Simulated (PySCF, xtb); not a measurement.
In(H)3(NH3) (H6InN), SMILES N.[InH3] (of its parts, which are bonded in the computed structure), neutral, multiplicity 1.

Harmonic wavenumbers (cm⁻¹) from GFN2-xTB in xtb at its own minimum, in rising order: 114, 231, 233, 252, 444, 445, 576, 663, 663, 1190, 1498, 1499, 1555, 1695, 1695, 3369, 3380, 3383.

Question: What does PBE0-D3(BJ)/def2-TZVP in PySCF give at its own minimum? (The exact figures need the calculation; the answer reports its results.)

Answer: 56, 271, 294, 294, 568, 568, 608, 608, 632, 1164, 1658, 1658, 1765, 1765, 1784, 3505, 3629, 3629. Paired by order, the mean absolute difference is 106 cm⁻¹ and the zero-point energies are 32.7 and 35.0 kcal/mol.
